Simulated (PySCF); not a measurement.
PySCF input file for Al(Me)(F) (CH3AlF), SMILES [CH3][Al+][F], charge +1, PBE/def2-TZVPD. Geometry: ωB97X-D3(BJ)/def2-TZVP. The multiplicity is an assumed one; other spin states were not compared. The isomer is the one that the SMILES or the coordinates give; other isomers of the formula were not compared.

```python
import numpy as np
from pyscf import gto, scf, dft, lo
from pyscf.data import radii
from pyscf.prop.polarizability import rks as pol

mol = gto.M(
    atom='''
    Al   -0.00000000    0.00000000    0.12088980
    C    -0.00000000   -0.00000000   -1.78083990
    H     0.89428647   -0.51631654   -2.13935914
    H     0.00000000    1.03263308   -2.13935914
    H    -0.89428647   -0.51631653   -2.13935915
    F     0.00000000   -0.00000000    1.72572771
    ''',
    basis='def2-TZVPD',
    charge=1,
    spin=0,
    symmetry=True,
    max_memory=1600,
    verbose=4,
)
mf = dft.RKS(mol, xc='pbe').density_fit(auxbasis='def2-universal-jkfit')
mf.grids.level = 3
mf.conv_tol = 1e-10
mf.max_cycle = 100
mf.kernel()
mf.analyze()

# [left out here: the lines that compute and print the populations, bond orders and multipoles]
```

Program output:

```
[...]
MO #44 (A" #14), energy= 0.114904712751615 occ= 0
MO #45 (A' #31), energy= 0.114904882442383 occ= 0
MO #46 (A' #32), energy= 0.139890780975777 occ= 0
MO #47 (A' #33), energy= 0.173858282996046 occ= 0
MO #48 (A' #34), energy= 0.173997864020654 occ= 0
MO #49 (A" #15), energy= 0.173999263230674 occ= 0
MO #50 (A" #16), energy= 0.194150858465154 occ= 0
MO #51 (A' #35), energy= 0.194151667774589 occ= 0
MO #52 (A' #36), energy= 0.217584312363516 occ= 0
MO #53 (A' #37), energy= 0.233404952181689 occ= 0
MO #54 (A" #17), energy= 0.286283389211734 occ= 0
MO #55 (A' #38), energy= 0.286283504135292 occ= 0
MO #56 (A' #39), energy= 0.298484383764685 occ= 0
MO #57 (A" #18), energy= 0.298484928059263 occ= 0
MO #58 (A' #40), energy= 0.315112640129916 occ= 0
MO #59 (A' #41), energy= 0.390392216059943 occ= 0
MO #60 (A" #19), energy= 0.390392450196472 occ= 0
MO #61 (A' #42), energy= 0.427909588757368 occ= 0
MO #62 (A' #43), energy= 0.452942238263114 occ= 0
MO #63 (A' #44), energy= 0.466178171917496 occ= 0
MO #64 (A" #20), energy= 0.466178633710911 occ= 0
MO #65 (A' #45), energy= 0.472117460759141 occ= 0
MO #66 (A' #46), energy= 0.484978188331208 occ= 0
MO #67 (A" #21), energy= 0.484978592751478 occ= 0
MO #68 (A" #22), energy= 0.505473148718244 occ= 0
MO #69 (A' #47), energy= 0.521820401412624 occ= 0
MO #70 (A" #23), energy= 0.521820889200215 occ= 0
MO #71 (A' #48), energy= 0.524683358225214 occ= 0
MO #72 (A' #49), energy= 0.552324807535514 occ= 0
MO #73 (A" #24), energy= 0.552325171134709 occ= 0
MO #74 (A' #50), energy= 0.577824441587724 occ= 0
MO #75 (A' #51), energy= 0.645426521276914 occ= 0
MO #76 (A" #25), energy= 0.645427145369318 occ= 0
MO #77 (A' #52), energy= 0.675688188231264 occ= 0
MO #78 (A" #26), energy= 0.675689218298095 occ= 0
MO #79 (A' #53), energy= 0.706664046445457 occ= 0
MO #80 (A' #54), energy= 0.838682506061877 occ= 0
MO #81 (A" #27), energy= 0.8386828580807 occ= 0
MO #82 (A' #55), energy= 0.869990884955142 occ= 0
MO #83 (A' #56), energy= 0.883320343370386 occ= 0
MO #84 (A" #28), energy= 0.883320593378438 occ= 0
MO #85 (A' #57), energy= 0.991109466537212 occ= 0
MO #86 (A' #58), energy= 1.04582261123856 occ= 0
MO #87 (A' #59), energy= 1.0719306485373 occ= 0
MO #88 (A" #29), energy= 1.07193125896729 occ= 0
MO #89 (A' #60), energy= 1.26853611231173 occ= 0
MO #90 (A" #30), energy= 1.31744554632535 occ= 0
MO #91 (A" #31), energy= 1.49546450039937 occ= 0
MO #92 (A' #61), energy= 1.49546533192827 occ= 0
MO #93 (A' #62), energy= 1.5081702733713 occ= 0
MO #94 (A" #32), energy= 1.67310467339455 occ= 0
MO #95 (A' #63), energy= 1.67310477936965 occ= 0
MO #96 (A' #64), energy= 1.68208199831268 occ= 0
MO #97 (A' #65), energy= 1.85603910463504 occ= 0
MO #98 (A" #33), energy= 1.87025044091182 occ= 0
MO #99 (A' #66), energy= 1.87025175834333 occ= 0
MO #100 (A" #34), energy= 1.97268103153269 occ= 0
MO #101 (A' #67), energy= 1.97268201885629 occ= 0
MO #102 (A' #68), energy= 2.07416409373121 occ= 0
MO #103 (A" #35), energy= 2.07416466849456 occ= 0
MO #104 (A' #69), energy= 2.11292908437268 occ= 0
MO #105 (A' #70), energy= 2.16861414442896 occ= 0
MO #106 (A" #36), energy= 2.16861709706801 occ= 0
MO #107 (A' #71), energy= 2.36878452840278 occ= 0
MO #108 (A" #37), energy= 2.36878573515324 occ= 0
MO #109 (A' #72), energy= 2.41189480815266 occ= 0
MO #110 (A" #38), energy= 2.41189551546248 occ= 0
MO #111 (A' #73), energy= 2.43959573411173 occ= 0
MO #112 (A' #74), energy= 2.58169474677227 occ= 0
MO #113 (A' #75), energy= 2.86302014101387 occ= 0
MO #114 (A" #39), energy= 2.86302322022775 occ= 0
MO #115 (A' #76), energy= 2.88225837761709 occ= 0
MO #116 (A' #77), energy= 3.04182732404612 occ= 0
MO #117 (A' #78), energy= 3.04399524407769 occ= 0
MO #118 (A" #40), energy= 3.04399567348917 occ= 0
MO #119 (A" #41), energy= 3.05414612932989 occ= 0
MO #120 (A' #79), energy= 3.20336100261484 occ= 0
MO #121 (A" #42), energy= 3.20336104016658 occ= 0
MO #122 (A' #80), energy= 3.30840816230158 occ= 0
MO #123 (A" #43), energy= 3.32036138260684 occ= 0
MO #124 (A' #81), energy= 3.320362030726 occ= 0
MO #125 (A' #82), energy= 3.71082264899766 occ= 0
MO #126 (A' #83), energy= 4.01514476460881 occ= 0
MO #127 (A" #44), energy= 4.01514526438107 occ= 0
MO #128 (A' #84), energy= 4.07003676204943 occ= 0
MO #129 (A' #85), energy= 4.23879669569109 occ= 0
MO #130 (A" #45), energy= 6.50919818150967 occ= 0
MO #131 (A' #86), energy= 6.50935597113879 occ= 0
MO #132 (A" #46), energy= 6.5250163800815 occ= 0
MO #133 (A' #87), energy= 6.52501951278941 occ= 0
MO #134 (A' #88), energy= 6.59138678835692 occ= 0
MO #135 (A' #89), energy= 6.59323722845362 occ= 0
MO #136 (A" #47), energy= 6.59323723143911 occ= 0
MO #137 (A' #90), energy= 7.22618667602964 occ= 0
MO #138 (A' #91), energy= 8.08179741467848 occ= 0
MO #139 (A" #48), energy= 8.08185658020608 occ= 0
MO #140 (A' #92), energy= 8.25051131815557 occ= 0
MO #141 (A" #49), energy= 8.25051133733973 occ= 0
MO #142 (A' #93), energy= 8.51580496671943 occ= 0
MO #143 (A' #94), energy= 8.95989159970546 occ= 0
MO #144 (A" #50), energy= 8.95989171697838 occ= 0
MO #145 (A' #95), energy= 9.94254158803528 occ= 0
MO #146 (A' #96), energy= 21.8592413162728 occ= 0
MO #147 (A' #97), energy= 56.5747275902196 occ= 0
 ** Mulliken pop on meta-lowdin orthogonal AOs  **
 ** Mulliken pop  **
pop of  0 Al 1s           1.99996
pop of  0 Al 2s           1.99919
pop of  0 Al 3s           0.78379
pop of  0 Al 4s           0.00827
pop of  0 Al 5s           0.00034
pop of  0 Al 6s           0.00031
pop of  0 Al 2px          1.99970
pop of  0 Al 2py          1.99970
pop of  0 Al 2pz          1.99981
pop of  0 Al 3px          0.15600
pop of  0 Al 3py          0.15600
pop of  0 Al 3pz          0.42768
pop of  0 Al 4px          0.00494
pop of  0 Al 4py          0.00494
pop of  0 Al 4pz          0.01111
pop of  0 Al 5px          0.00064
pop of  0 Al 5py          0.00064
pop of  0 Al 5pz          0.00022
pop of  0 Al 6px          0.00009
pop of  0 Al 6py          0.00009
pop of  0 Al 6pz          0.00130
pop of  0 Al 3dxy         0.00005
pop of  0 Al 3dyz         0.00572
pop of  0 Al 3dz^2        0.00346
pop of  0 Al 3dxz         0.00572
pop of  0 Al 3dx2-y2      0.00005
pop of  0 Al 4dxy         0.00000
pop of  0 Al 4dyz         0.00120
pop of  0 Al 4dz^2        0.00080
pop of  0 Al 4dxz         0.00120
pop of  0 Al 4dx2-y2      0.00000
pop of  0 Al 5dxy         0.00000
pop of  0 Al 5dyz         0.00302
pop of  0 Al 5dz^2        0.00096
pop of  0 Al 5dxz         0.00302
pop of  0 Al 5dx2-y2      0.00000
pop of  0 Al 4f-3         0.00001
pop of  0 Al 4f-2         0.00006
pop of  0 Al 4f-1         0.00130
pop of  0 Al 4f+0         0.00045
pop of  0 Al 4f+1         0.00130
pop of  0 Al 4f+2         0.00006
pop of  0 Al 4f+3         0.00000
pop of  1 C 1s            1.99984
pop of  1 C 2s            1.08893
pop of  1 C 3s            0.00141
pop of  1 C 4s            0.00238
pop of  1 C 5s            0.00033
pop of  1 C 6s            0.00021
pop of  1 C 2px           1.17960
pop of  1 C 2py           1.17961
pop of  1 C 2pz           1.13344
pop of  1 C 3px           0.00129
pop of  1 C 3py           0.00129
pop of  1 C 3pz           0.00160
pop of  1 C 4px           0.00027
pop of  1 C 4py           0.00027
pop of  1 C 4pz           0.00028
pop of  1 C 3dxy          0.00129
pop of  1 C 3dyz          0.00036
pop of  1 C 3dz^2         0.00226
pop of  1 C 3dxz          0.00036
pop of  1 C 3dx2-y2       0.00129
pop of  1 C 4dxy          0.00013
pop of  1 C 4dyz          0.00122
pop of  1 C 4dz^2         0.00037
pop of  1 C 4dxz          0.00122
pop of  1 C 4dx2-y2       0.00013
pop of  1 C 5dxy          0.00014
pop of  1 C 5dyz          0.00013
pop of  1 C 5dz^2         0.00005
pop of  1 C 5dxz          0.00013
pop of  1 C 5dx2-y2       0.00014
pop of  1 C 4f-3          0.00114
pop of  1 C 4f-2          0.00004
pop of  1 C 4f-1          0.00001
pop of  1 C 4f+0          0.00103
pop of  1 C 4f+1          0.00001
pop of  1 C 4f+2          0.00004
pop of  1 C 4f+3          0.00000
pop of  2 H 1s            0.78601
pop of  2 H 2s            0.00384
pop of  2 H 3s            0.00310
pop of  2 H 2px           0.00061
pop of  2 H 2py           0.00029
pop of  2 H 2pz           0.00061
pop of  2 H 3px           0.00045
pop of  2 H 3py           0.00058
pop of  2 H 3pz           0.00054
pop of  3 H 1s            0.78601
pop of  3 H 2s            0.00384
pop of  3 H 3s            0.00310
pop of  3 H 2px           0.00013
pop of  3 H 2py           0.00077
pop of  3 H 2pz           0.00061
pop of  3 H 3px           0.00064
pop of  3 H 3py           0.00039
pop of  3 H 3pz           0.00054
pop of  4 H 1s            0.78601
pop of  4 H 2s            0.00384
pop of  4 H 3s            0.00310
pop of  4 H 2px           0.00061
pop of  4 H 2py           0.00029
pop of  4 H 2pz           0.00061
pop of  4 H 3px           0.00045
pop of  4 H 3py           0.00058
pop of  4 H 3pz           0.00054
pop of  5 F 1s            1.99995
pop of  5 F 2s            1.82415
pop of  5 F 3s            0.00066
pop of  5 F 4s            0.00064
pop of  5 F 5s            0.00067
pop of  5 F 6s            0.00041
pop of  5 F 2px           1.87718
pop of  5 F 2py           1.87718
pop of  5 F 2pz           1.82072
pop of  5 F 3px           0.00048
pop of  5 F 3py           0.00048
pop of  5 F 3pz           0.00061
pop of  5 F 4px           0.00083
pop of  5 F 4py           0.00083
pop of  5 F 4pz           0.00113
pop of  5 F 5px           0.00142
pop of  5 F 5py           0.00142
pop of  5 F 5pz           0.00056
pop of  5 F 3dxy          0.00000
pop of  5 F 3dyz          0.00297
pop of  5 F 3dz^2         0.00586
pop of  5 F 3dxz          0.00297
pop of  5 F 3dx2-y2       0.00000
pop of  5 F 4dxy          0.00000
pop of  5 F 4dyz          0.00118
pop of  5 F 4dz^2         0.00228
pop of  5 F 4dxz          0.00118
pop of  5 F 4dx2-y2       0.00000
pop of  5 F 5dxy          0.00000
pop of  5 F 5dyz          0.00018
pop of  5 F 5dz^2         0.00023
pop of  5 F 5dxz          0.00018
pop of  5 F 5dx2-y2       0.00000
pop of  5 F 4f-3          0.00000
pop of  5 F 4f-2          0.00000
pop of  5 F 4f-1          0.00006
pop of  5 F 4f+0          0.00012
pop of  5 F 4f+1          0.00006
pop of  5 F 4f+2          0.00000
pop of  5 F 4f+3          0.00000
 [note: PySCF takes these on meta-Lowdin orbitals]
 ** Mulliken atomic charges  **
charge of    0Al =      1.41687
charge of    1C =     -0.60220
charge of    2H =      0.20397
charge of    3H =      0.20397
charge of    4H =      0.20397
charge of    5F =     -0.42659

WARN: System has nonzero charge 1; the dipole moment is origin-dependent.
Location of origin: [0. 0. 0.]

Dipole moment(X, Y, Z, Debye):  0.00000,  0.00000, -3.12751
Mulliken charges [ 0.7161 -0.559   0.2561  0.2561  0.2561  0.0746] spin [0. 0. 0. 0. 0. 0.]
lowdin charges [ 1.0631 -0.1062  0.0449  0.0449  0.0449 -0.0915] spin [0. 0. 0. 0. 0. 0.]
meta_lowdin charges [ 1.4169 -0.6022  0.204   0.204   0.204  -0.4266] spin [0. 0. 0. 0. 0. 0.]
IAO charges [ 1.5447 -0.7864  0.2348  0.2348  0.2348 -0.4626] spin [0. 0. 0. 0. 0. 0.]
bond order Al1-C2: Mayer 0.963, Wiberg (Lowdin) 1.082
bond order Al1-H3: Mayer 0.101, Wiberg (Lowdin) 0.189
bond order C2-H3: Mayer 0.923, Wiberg (Lowdin) 0.945
bond order Al1-H4: Mayer 0.101, Wiberg (Lowdin) 0.189
bond order C2-H4: Mayer 0.923, Wiberg (Lowdin) 0.945
bond order H3-H4: Mayer 0.055, Wiberg (Lowdin) 0.125
bond order Al1-H5: Mayer 0.101, Wiberg (Lowdin) 0.189
bond order C2-H5: Mayer 0.923, Wiberg (Lowdin) 0.945
bond order H3-H5: Mayer 0.055, Wiberg (Lowdin) 0.125
bond order H4-H5: Mayer 0.055, Wiberg (Lowdin) 0.125
bond order Al1-F6: Mayer 1.406, Wiberg (Lowdin) 1.902
bond order C2-F6: Mayer -0.016, Wiberg (Lowdin) 0.163
dipole / D [ 0.      0.     -3.1275] traceless quadrupole (Buckingham) / D A [[ 0.1495 -0.     -0.    ]
 [-0.      0.1495 -0.    ]
 [-0.     -0.     -0.299 ]]
ESP charges [ 1.2767 -0.7343  0.2493  0.2507  0.2493 -0.2918]
Isotropic polarizability 32.0477674119
Polarizability anisotropy 15.6003285185
```

The calculation finished and met its thresholds.
